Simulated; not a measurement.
`CCC=S` + `[CH3][Al]([OH])[F]` → `C[O][Al]([CH3])[F]` + `CC=S`  (substitution at a C–C bond)

Program: an electronic-structure code. Geometries: PBE0-D4/def2-TZVP. ΔE: electronic, gas phase. CCSD(T)/CBS is the MP2 limit (def2-TZVPP, def2-QZVPP) plus CCSD(T) − MP2 in def2-TZVPP, frozen cores. DFT in def2-TZVPP. B3LYP here is the variant with VWN-RPA as its local correlation; programs differ in this. HSE06 is defined as in plane-wave codes. Each species was taken in one conformer, which may not be the lowest.

`CCC=S`:

Z-matrix (Å, degrees):
```
C
C 1 1.528
H 1 1.092 2 110.7
H 1 1.091 2 110.4 3 119.8
H 1 1.093 2 111.4 3 -120.2
C 2 1.486 1 111.5 3 63.3
H 2 1.091 1 111.2 3 -59.4
H 2 1.099 1 108.8 3 -178.2
S 6 1.608 2 126.5 1 -119.8
H 6 1.095 2 114.4 1 59.1
```

`[CH3][Al]([OH])[F]`:

Z-matrix (Å, degrees):
```
C
Al 1 1.930
H 1 1.094 2 110.7
H 1 1.093 2 110.7 3 -118.2
H 1 1.091 2 111.9 3 120.8
O 2 1.689 1 120.6 3 61.4
F 2 1.654 1 121.2 3 -118.5
H 6 0.956 2 123.8 1 -179.9
```

`C[O][Al]([CH3])[F]`:

Cartesian coordinates in Å:
```
C 1.327 -1.669 0.751
O 0.675 -0.699 -0.017
Al -0.517 0.453 0.237
C -1.117 1.613 -1.184
F -1.172 0.570 1.751
H 1.165 -2.661 0.316
H 2.405 -1.478 0.760
H 0.974 -1.689 1.788
H -2.184 1.473 -1.377
H -0.980 2.664 -0.915
H -0.574 1.423 -2.111
```

`CC=S`:

Cartesian coordinates in Å:
```
C 0.571 -0.351 0.072
C -0.686 0.402 -0.154
S -1.489 1.263 0.942
H 1.347 0.011 -0.612
H 0.418 -1.408 -0.175
H 0.917 -0.261 1.101
H -1.077 0.343 -1.174
```

```json
{"level": "LDA (SPW92)", "ΔE (kJ/mol)": "57.7", "difference from CCSD(T)/CBS": "-4.9"}
{"level": "PBE-D4", "ΔE (kJ/mol)": "55.3", "difference from CCSD(T)/CBS": "-7.3"}
{"level": "revPBE-D4", "ΔE (kJ/mol)": "56.4", "difference from CCSD(T)/CBS": "-6.2"}
{"level": "BLYP-D4", "ΔE (kJ/mol)": "49.7", "difference from CCSD(T)/CBS": "-12.9"}
{"level": "r2SCAN-D4", "ΔE (kJ/mol)": "55.9", "difference from CCSD(T)/CBS": "-6.7"}
{"level": "B97M-V", "ΔE (kJ/mol)": "55.0", "difference from CCSD(T)/CBS": "-7.6"}
{"level": "PBE0-D4", "ΔE (kJ/mol)": "57.1", "difference from CCSD(T)/CBS": "-5.5"}
{"level": "B3LYP-D4", "ΔE (kJ/mol)": "51.3", "difference from CCSD(T)/CBS": "-11.3"}
{"level": "r2SCANh-D4", "ΔE (kJ/mol)": "56.6", "difference from CCSD(T)/CBS": "-6.0"}
{"level": "r2SCAN0-D4", "ΔE (kJ/mol)": "57.6", "difference from CCSD(T)/CBS": "-5.0"}
{"level": "HSE06-D4", "ΔE (kJ/mol)": "56.9", "difference from CCSD(T)/CBS": "-5.7"}
{"level": "BHLYP-D4", "ΔE (kJ/mol)": "51.7", "difference from CCSD(T)/CBS": "-10.9"}
{"level": "CAM-B3LYP-D4", "ΔE (kJ/mol)": "51.8", "difference from CCSD(T)/CBS": "-10.8"}
{"level": "ωB97X-V", "ΔE (kJ/mol)": "54.4", "difference from CCSD(T)/CBS": "-8.2"}
{"level": "ωB97M-V", "ΔE (kJ/mol)": "57.2", "difference from CCSD(T)/CBS": "-5.4"}
{"level": "PBE-QIDH", "ΔE (kJ/mol)": "61.2", "difference from CCSD(T)/CBS": "-1.4"}
{"level": "PBE", "ΔE (kJ/mol)": "54.0", "difference from CCSD(T)/CBS": "-8.6"}
{"level": "revPBE", "ΔE (kJ/mol)": "52.1", "difference from CCSD(T)/CBS": "-10.5"}
{"level": "BLYP", "ΔE (kJ/mol)": "46.8", "difference from CCSD(T)/CBS": "-15.8"}
{"level": "r2SCAN", "ΔE (kJ/mol)": "55.5", "difference from CCSD(T)/CBS": "-7.1"}
{"level": "B3LYP", "ΔE (kJ/mol)": "49.3", "difference from CCSD(T)/CBS": "-13.3"}
{"level": "r2SCANh", "ΔE (kJ/mol)": "56.2", "difference from CCSD(T)/CBS": "-6.4"}
{"level": "r2SCAN0", "ΔE (kJ/mol)": "57.2", "difference from CCSD(T)/CBS": "-5.4"}
{"level": "HSE06", "ΔE (kJ/mol)": "56.0", "difference from CCSD(T)/CBS": "-6.6"}
{"level": "BHLYP", "ΔE (kJ/mol)": "50.6", "difference from CCSD(T)/CBS": "-12.0"}
{"level": "CAM-B3LYP", "ΔE (kJ/mol)": "50.7", "difference from CCSD(T)/CBS": "-11.9"}
{"level": "HF/def2-SVP", "ΔE (kJ/mol)": "37.7", "difference from CCSD(T)/CBS": "-24.9"}
{"level": "MP2/def2-SVP", "ΔE (kJ/mol)": "57.6", "difference from CCSD(T)/CBS": "-5.0"}
{"level": "CCSD/def2-SVP", "ΔE (kJ/mol)": "49.6", "difference from CCSD(T)/CBS": "-13.0"}
{"level": "CCSD(T)/def2-SVP", "ΔE (kJ/mol)": "50.4", "difference from CCSD(T)/CBS": "-12.2"}
{"level": "HF/def2-TZVPP", "ΔE (kJ/mol)": "46.9", "difference from CCSD(T)/CBS": "-15.7"}
{"level": "MP2/def2-TZVPP", "ΔE (kJ/mol)": "66.7", "difference from CCSD(T)/CBS": "4.1"}
{"level": "SCS-MP2/def2-TZVPP", "ΔE (kJ/mol)": "60.6", "difference from CCSD(T)/CBS": "-2.0"}
{"level": "CCSD/def2-TZVPP", "ΔE (kJ/mol)": "58.8", "difference from CCSD(T)/CBS": "-3.8"}
{"level": "CCSD(T)/def2-TZVPP", "ΔE (kJ/mol)": "60.1", "difference from CCSD(T)/CBS": "-2.5"}
{"level": "MP2/def2-QZVPP", "ΔE (kJ/mol)": "68.1", "difference from CCSD(T)/CBS": "5.5"}
{"level": "SCS-MP2/def2-QZVPP", "ΔE (kJ/mol)": "62.0", "difference from CCSD(T)/CBS": "-0.6"}
{"level": "HF/CBS(def2)", "ΔE (kJ/mol)": "46.5", "difference from CCSD(T)/CBS": "-16.1"}
{"level": "MP2/CBS(def2)", "ΔE (kJ/mol)": "69.2", "difference from CCSD(T)/CBS": "6.6"}
{"level": "CCSD/CBS(def2)", "ΔE (kJ/mol)": "61.3", "difference from CCSD(T)/CBS": "-1.3"}
{"level": "CCSD(T)/CBS", "ΔE (kJ/mol)": "62.6", "difference from CCSD(T)/CBS": "0"}
```

Largest T1 diagnostic among the species: 0.016.

From BLYP to BHLYP (50 % exact exchange), in def2-TZVPP and without D4, ΔE moves by +3.8 kJ/mol. Leaving LDA and LC-ωPBE aside and taking each functional with its dispersion term where it has one, the values spread over 11.5 kJ/mol, from BLYP-D4 to PBE-QIDH. LDA lies +3.7 kJ/mol from PBE without D4.

CCSD(T)/CBS has its own doubt, a few kJ/mol and more with outer-core shells, so smaller differences from it don't rank the levels.

Wall-clock times of runs on species here (7 to 11 atoms): BLYP-D4/def2-TZVPP single point (4 runs), 0.8 to 2.1 s each; PBE0-D4/def2-TZVPP single point (4 runs), 1 to 3.1 s each; CCSD(T)/def2-SVP single point (4 runs), 0.6 to 3.4 s each; r2SCAN0-D4/def2-TZVPP single point (4 runs), 1.9 to 4.6 s each; wB97M-V/def2-TZVPP single point (4 runs), 3.6 to 11 s each; PBE0-D4/def2-TZVP vibrational analysis (4 runs), 28 s to 2.3 min each. They ran on 2 to 4 threads of various AMD EPYC and Arm Neoverse processors (where recorded). Some hosts were shared, so the times are rough. The program was a development build.
